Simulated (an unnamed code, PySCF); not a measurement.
CLi₆, SMILES [Li][C](->[Li])(->[Li])([Li])([Li])[Li]. Atoms are numbered in the order given.

```xyz
7

C     -0.0061     0.0122    -0.0004
Li     1.9777     0.0115    -0.0123
Li    -1.9899     0.0129     0.0115
Li    -0.0050     1.9961     0.0078
Li    -0.0073    -1.9716    -0.0084
Li     0.0050     0.0039     1.9834
Li    -0.0172     0.0205    -1.9842
```
Charge 0, spin multiplicity 1.

Geometry: B3LYP-D3(BJ)/def2-TZVP.

Two levels are set side by side: PBE-D3(BJ)/def2-TZVP (unnamed code) and B3LYP-D3(BJ)/def2-TZVP (unnamed code). Each level has its own optimised geometry; the coordinates shown are those of the second. Frequencies come from the Hessian of PySCF at each geometry. Differences are taken from unrounded values.

| quantity | B3LYP-D3(BJ) |
|---|---|
| mean bond length (Å) | 2.532 |
| bond C1–Li2 (Å) | 1.984 |
| bond C1–Li3 (Å) | 1.984 |
| bond C1–Li4 (Å) | 1.984 |
| bond C1–Li5 (Å) | 1.984 |
| bond C1–Li6 (Å) | 1.984 |
| bond C1–Li7 (Å) | 1.984 |
| bond Li2–Li4 (Å) | 2.805 |
| bond Li2–Li5 (Å) | 2.806 |
| bond Li2–Li6 (Å) | 2.806 |
| bond Li2–Li7 (Å) | 2.805 |
| bond Li3–Li4 (Å) | 2.806 |
| bond Li3–Li5 (Å) | 2.805 |
| bond Li3–Li6 (Å) | 2.805 |
| bond Li3–Li7 (Å) | 2.806 |
| bond Li4–Li6 (Å) | 2.806 |
| bond Li4–Li7 (Å) | 2.806 |
| highest harmonic wavenumber (cm⁻¹) | 644 |
| mean harmonic wavenumber (cm⁻¹) | 377 |
| zero-point energy (kcal/mol) | 8.09 |

Question: What does PBE-D3(BJ) give, and how far is it from B3LYP-D3(BJ)? (Estimate from the structure and the level; the computed values follow.)

Answer: 
| quantity | PBE-D3(BJ) | PBE-D3(BJ) minus B3LYP-D3(BJ) |
|---|---|---|
| mean bond length (Å) | 2.554 | 0.022 |
| bond C1–Li2 (Å) | 2.001 | 0.017 |
| bond C1–Li3 (Å) | 2.001 | 0.017 |
| bond C1–Li4 (Å) | 2.001 | 0.017 |
| bond C1–Li5 (Å) | 2.001 | 0.017 |
| bond C1–Li6 (Å) | 2.001 | 0.017 |
| bond C1–Li7 (Å) | 2.001 | 0.017 |
| bond Li2–Li4 (Å) | 2.830 | 0.025 |
| bond Li2–Li5 (Å) | 2.830 | 0.024 |
| bond Li2–Li6 (Å) | 2.830 | 0.024 |
| bond Li2–Li7 (Å) | 2.830 | 0.025 |
| bond Li3–Li4 (Å) | 2.830 | 0.024 |
| bond Li3–Li5 (Å) | 2.830 | 0.025 |
| bond Li3–Li6 (Å) | 2.830 | 0.025 |
| bond Li3–Li7 (Å) | 2.830 | 0.024 |
| bond Li4–Li6 (Å) | 2.830 | 0.024 |
| bond Li4–Li7 (Å) | 2.830 | 0.024 |
| highest harmonic wavenumber (cm⁻¹) | 625 | -19 |
| mean harmonic wavenumber (cm⁻¹) | 365 | -12 |
| zero-point energy (kcal/mol) | 7.83 | -0.26 |

GGA bonds tend to be longer and softer than those of functionals with exact exchange. Differences between two approximate levels are no errors against the true value.
